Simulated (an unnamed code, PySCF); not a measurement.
Energy difference 2 R1 → P1, each structure at its B3LYP-D3(BJ)/def2-TZVP stationary point, reached from a drawn start (curvature not checked).
R1, CS2 (SMILES [S+]#C[S-]) (charge 0, multiplicity 1):
```json
[
 {"atom": "S", "x (Å)": "0.0000", "y (Å)": "0.0000", "z (Å)": "-1.5527"},
 {"atom": "C", "x (Å)": "0.0000", "y (Å)": "0.0000", "z (Å)": "0.0000"},
 {"atom": "S", "x (Å)": "0.0000", "y (Å)": "0.0000", "z (Å)": "1.5527"}
]
```
P1, C2S4 (SMILES [S+]#C[S-].[S+]#C[S-]) (charge 0, multiplicity 1):
```
atom    x (Å)    y (Å)    z (Å)
----  -------  -------  -------
S     -1.7460   0.0000  -1.5517
C     -1.7557   0.0000   0.0000
S     -1.7460   0.0000   1.5517
S      1.7460   1.5517   0.0000
C      1.7557   0.0000   0.0000
S      1.7460  -1.5517   0.0000
```

P less R. No zero-point or thermal terms. One arrangement of each flexible species, with no search for the lowest. No counterpoise correction.

Frozen-core correlation throughout.

Codes used: unnamed code; PySCF for the D3/D4 terms. No computed number here is a measurement.

One of these levels gives -125.3 meV for the reaction energy. Name it.
A. MP2/aug-cc-pV(D+d)Z
B. SVWN5/def2-TZVPPD
C. BLYP-D3(BJ)/def2-TZVPPD
D. PBE0/def2-TZVPPD

C, BLYP-D3(BJ)/def2-TZVPPD. The others give -110.2 (SVWN5/def2-TZVPPD), 8.3 (PBE0/def2-TZVPPD), -162.9 (MP2/aug-cc-pV(D+d)Z)
